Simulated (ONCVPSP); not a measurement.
# Pseudopotential generation for Fr (Z = 87): ONCV, LDA (Perdew-Wang 92), scalar-relativistic.

Input for ONCVPSP 4.0.1:

```
# ATOM AND REFERENCE CONFIGURATION
# atsym  z   nc   nv     iexc    psfile
  Fr 87.00   15    1  -001012      upf
#
#   n    l    f
    1    0    2.00
    2    0    2.00
    2    1    6.00
    3    0    2.00
    3    1    6.00
    3    2   10.00
    4    0    2.00
    4    1    6.00
    4    2   10.00
    4    3   14.00
    5    0    2.00
    5    1    6.00
    5    2   10.00
    6    0    2.00
    6    1    6.00
    7    0    1.00
#
# PSEUDOPOTENTIAL AND OPTIMIZATION
# lmax
    2
#
#   l,   rc,      ep,       ncon, nbas, qcut
    0    3.35    0.00    4    8    1.80
    1    3.35    0.44    4    8    2.20
    2    3.40    0.12    4    8    2.70
#
# LOCAL POTENTIAL
# lloc, lpopt,  rc(5),   dvloc0
    0    5    3.35    0.00
#
# VANDERBILT-KLEINMAN-BYLANDER PROJECTORs
# l, nproj, debl
    0    0    2.20
    1    2    3.20
    2    2    2.60
#
# MODEL CORE CHARGE
# icmod, fcfact, rcfact
    2    0.20    1.00
#
# LOG DERIVATIVE ANALYSIS
# epsh1, epsh2, depsh
   -2.00    5.00    0.02
#
# OUTPUT GRID
# rlmax, drl
    6.00    0.01
#
# TEST CONFIGURATIONS
# ncnf
    2
# nvcnf
#   n    l    f
    1
    7    0    0.50
#
    2
    7    0    0.00
    7    1    1.00
#
```

Command:

```bash
oncvpsp.x < Fr.dat > Fr.out
```

Resulting log (shortened: citation, most of the input echo, consistency checks and plot data are left out):

```
ONCVPSP  (Optimized Norm-Conservinng Vanderbilt PSeudopotential)
scalar-relativistic version 4.0.1

#   n    l    f        energy (Ha)
    1    0    2.00    -3.7242920E+03
    2    0    2.00    -6.8135802E+02
    2    1    6.00    -5.7592486E+02
    3    0    2.00    -1.6805730E+02
    3    1    6.00    -1.3836075E+02
    3    2   10.00    -1.1039120E+02
    4    0    2.00    -4.0627987E+01
    4    1    6.00    -3.0910567E+01
    4    2   10.00    -2.0401373E+01
    4    3   14.00    -8.9849141E+00
    5    0    2.00    -8.1556516E+00
    5    1    6.00    -5.2759525E+00
    5    2   10.00    -2.1205167E+00
    6    0    2.00    -1.0546508E+00
    6    1    6.00    -4.5346187E-01
    7    0    1.00    -8.5764143E-02

Reference configufation results
  iterations    24
  all-electron total energy (Ha)   -2.42460945D+04

Begin loop to  construct optimized pseudo wave functions
and semi-local pseudopoentials for all angular momenta

Calculating optimized projector #   1

 for l=   0

    Fraction of norm inside rc  0.117725
    Optimizing pswf for qcut=   1.81 a_B^-1,  ecut=   1.63 Ha

optimize: ERROR ps0norm > uunorm, code will stop
```

The run stopped because the continuity conditions at rc already need more norm inside rc than the all-electron wave has, so norm conservation cannot be met.

The run took about 0.77 s on one core of a shared server CPU.
